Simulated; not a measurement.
`N#CC[SeH]` + `C1OCS1` → `[SeH]C1OCS1` + `CC#N`  (formal exchange of groups at the Se–C bond)

Program: an electronic-structure code. Geometries: PBE0-D4/def2-TZVP. ΔE: electronic, gas phase. CBS: MP2 limit from def2 TZ/QZ plus the TZ coupled-cluster correction, frozen cores. This one scheme is used for every species. Functionals use def2-TZVPP. B3LYP here is the variant with VWN-RPA as its local correlation; programs differ in this. For Se outer-core shells are correlated without core-valence functions, which leaves a few kJ/mol of doubt a bond. Scalar relativity is left out up to krypton. Each species was taken in one conformer, which may not be the lowest.

`N#CC[SeH]`:

Cartesian coordinates in Å:
```
N -2.146 1.333 -0.071
C -1.106 0.845 -0.120
C 0.195 0.221 -0.174
Se 0.117 -1.511 0.763
H 0.929 0.861 0.314
H 0.479 0.056 -1.213
H 1.532 -1.805 0.501
```

`C1OCS1`:

Cartesian coordinates in Å:
```
C 0.090 0.456 0.972
O 0.810 0.418 -0.247
C -0.048 -0.434 -0.985
S -1.254 -0.630 0.375
H -0.243 1.467 1.222
H 0.661 0.029 1.801
H -0.461 0.062 -1.868
H 0.444 -1.368 -1.270
```

`[SeH]C1OCS1`:

```xyz
9

Se   -0.027   -1.384   -1.762
C     0.249   -0.685    0.049
O    -0.761    0.163    0.539
C    -0.052    1.390    0.509
S     1.534    0.600    0.059
H    -0.891   -2.497   -1.334
H     0.422   -1.530    0.715
H    -0.428    2.069   -0.261
H    -0.046    1.875    1.487
```

`CC#N`:

Cartesian coordinates in Å:
```
C -0.007 0.422 -0.243
C 0.013 -0.834 0.479
N 0.029 -1.830 1.052
H -0.081 0.237 -1.315
H -0.863 1.021 0.071
H 0.908 0.983 -0.044
```

```csv
level,ΔE (kJ/mol)
B3LYP-D4,-35.6
PBE,-37.9
SCS-MP2/def2-TZVPP,-31.1
MP2/def2-QZVPP,-37.2
```

(1) What does CCSD(T)/CBS give? (Best estimate.)

Largest T1 diagnostic among the species: 0.012.

## Answers

(1) The calculation gave: -34.8 kJ/mol. The listed levels differ from it by -0.8, -3.1, 3.7, -2.4 kJ/mol.

In def2-TZVPP, CCSD(T) changes the Hartree–Fock value by −10.7 kJ/mol (the triples alone add −3.0 kJ/mol) and MP2 changes it by −14.4 kJ/mol. From PBE to PBE0 (25 % exact exchange), in def2-TZVPP and without D4, ΔE moves by +4.4 kJ/mol.

CCSD(T)/CBS has its own doubt, a few kJ/mol and more with outer-core shells, so smaller differences from it don't rank the levels.

Wall times of runs on species here (6 to 9 atoms): PBE0-D4/def2-TZVPP single point (4 runs), 0.55 to 3.8 s each on 2 to 4 threads; B3LYP-D4/def2-TZVPP single point (4 runs), 0.7 to 6 s each on 2 to 4 threads; PBE0-D4/def2-TZVP relaxation (4 runs), 2.1 to 40 s each on 2 to 4 threads; CCSD(T)/def2-QZVPP single point, 35 s on 4 threads; PBE0-D4/def2-TZVP vibrational analysis (3 runs), 12 to 93 s each on 2 to 4 threads; CCSD(T)/def2-TZVPP single point (4 runs), 3.1 s to 3.8 min each on 2 to 4 threads. They ran on various Arm Neoverse and Intel Xeon processors. The hosts were shared with other jobs. The program was a development build.
